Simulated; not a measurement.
All-electron atom: Te V in [Ar] 3d10 4s2 4p5 4d10 5s2 5d1 (not the ground configuration).

All-electron calculation, scalar-relativistic Kohn-Sham, BLYP, spin-unpolarised, spherical densities, finite nucleus; Fermi nuclear charge, rms radius 4.7423 fm. Program: a radial shooting solver on a logarithmic mesh with Libxc functionals.

Energy parts (Ry):
total: -13573.22226
kinetic: 14221.68100
electron-nucleus: -32638.02771
Hartree: 5191.39387
exchange-correlation: -348.26942

Orbitals (lengths in bohr, moments of r in powers of bohr; r(90%) holds 90 % of the orbital's charge):
\begin{tabular}{lrrr}
orbital & occ. & eigenvalue (Ry) & r(90%) \\ \hline
1s & 2 & -2329.370 & 0.0500 \\
2s & 2 & -360.8639 & 0.185 \\
2p & 6 & -324.4445 & 0.170 \\
3s & 2 & -75.20330 & 0.473 \\
3p & 6 & -63.36124 & 0.480 \\
3d & 10 & -45.44163 & 0.466 \\
4s & 2 & -16.12914 & 1.09 \\
4p & 5 & -12.41978 & 1.18 \\
4d & 10 & -6.97436 & 1.42 \\
5s & 2 & -4.27361 & 2.57 \\
5d & 1 & -2.11912 & 3.87 \\
\end{tabular}

The highest occupied level is 5d at -28.832 eV. Summed over all electrons, <r^2> = 32.65 bohr^2, which gives a Langevin (diamagnetic) susceptibility term of -25.9 x 10^-6 cm^3/mol.

The run behind this took 0.13 s on one thread (processor not recorded).
